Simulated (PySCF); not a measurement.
Isomers C₆H₁₃N₃Si:

A. `Cc1nnn(C(C)C)c1[SiH3]`
B. `Cc1nnc([SiH3])n1C(C)C`
C. `Cc1nnn([SiH](C)C)c1C`
D. SMILES n1([SiH](C)C)ncc(CC)n1
E. SMILES CCc1ncn([SiH](C)C)n1

Spectrum 1. ¹H NMR (400 MHz, computed): δ 7.95 (s, 1H), 5.32 (sept, 1H), 2.92 (q, 2H), 1.33 (t, 3H), 0.50 (d, 6H). ¹³C{¹H} NMR (computed): δ 175.1 (C), 154.0 (CH), 26.7 (CH2), 18.3 (CH3), -0.7 (CH3).

Spectrum 2. ¹H NMR (400 MHz, computed): δ 4.57 (s, 3H), 4.36 (sept, 1H), 2.66 (s, 3H), 1.52 (d, 6H). ¹³C{¹H} NMR (computed): δ 154.0 (C), 151.8 (C), 51.0 (CH), 24.0 (CH3), 16.1 (CH3).

Spectrum 3. ¹H NMR (400 MHz, computed): δ 7.73 (s, 1H), 5.58 (sept, 1H), 2.88 (q, 2H), 1.24 (t, 3H), 0.48 (d, 6H). ¹³C{¹H} NMR (computed): δ 157.9 (C), 139.9 (CH), 23.8 (CH2), 20.1 (CH3), -1.1 (CH3).

Spectrum 4. ¹H NMR (400 MHz, computed): δ 4.47 (s, 3H), 4.28 (sept, 1H), 2.61 (s, 3H), 1.71 (d, 6H). ¹³C{¹H} NMR (computed): δ 154.5 (C), 124.1 (C), 55.0 (CH), 26.2 (CH3), 14.6 (CH3).

Spectrum 5. ¹H NMR (400 MHz, computed): δ 5.45 (sept, 1H), 2.54 (s, 3H), 2.45 (s, 3H), 0.59 (d, 6H). ¹³C{¹H} NMR (computed): δ 145.1 (C), 140.6 (C), 12.2 (CH3), 10.2 (CH3), -2.0 (CH3).

[PySCF: shieldings: GIAO PBE0/pcSseg-1; geometry: GFN2-xTB; fast rotation and ring inversion assumed for equivalent nuclei; no solvent; no relativistic terms; single conformer]

Shifts are taken against calculated references (same method and geometry level): TMS for ¹H (σref 31.72) and ¹³C (σref 186.93). Where no couplings were computed, multiplicities follow the n + 1 count of equivalent neighbours, and m marks all less simple cases (inequivalent or close neighbours, rings, F or P nearby). Shifts are as computed. Against solution values, carbons near 30 ppm lie about +3 ppm off and those near 130 ppm about +5 ppm. Of 1211 compounds with measured shifts, 218 miss one by over three times the rms of a fit or turn the order of signals round; such compounds aren't used in these exercises.

Which spectrum belongs to which compound?

Answers

1–E, 2–B, 3–D, 4–A, 5–C.

- Spectrum 1 (E): 5 ¹³C signals; δC 26.7 is an sp3 CH2 on an aromatic ring; δC 18.3 is a methyl carbon.
- Spectrum 2 (B): 5 ¹³C signals; δC 51.0 is an sp3 CH bonded to N; δC 24.0 is a methyl carbon.
- Spectrum 3 (D): 5 ¹³C signals; δC 23.8 is an sp3 CH2 on an aromatic ring; δC 20.1 is a methyl carbon.
- Spectrum 4 (A): 5 ¹³C signals; δC 55.0 is an sp3 CH bonded to N; δC 26.2 is a methyl carbon.
- Spectrum 5 (C): 5 ¹³C signals; δC 12.2 is a methyl carbon on an aromatic ring; δC 10.2 is a methyl carbon on an aromatic ring.

Cost: 5 timed runs behind this (PBE0/pcSseg-1 NMR shielding; inputs of 23 atoms) needed 28 s to 2.7 min of wall time each (median 71 s), on one thread of various AMD EPYC and Arm Neoverse processors (where recorded). Some hosts were shared with other jobs, which can slow a run.
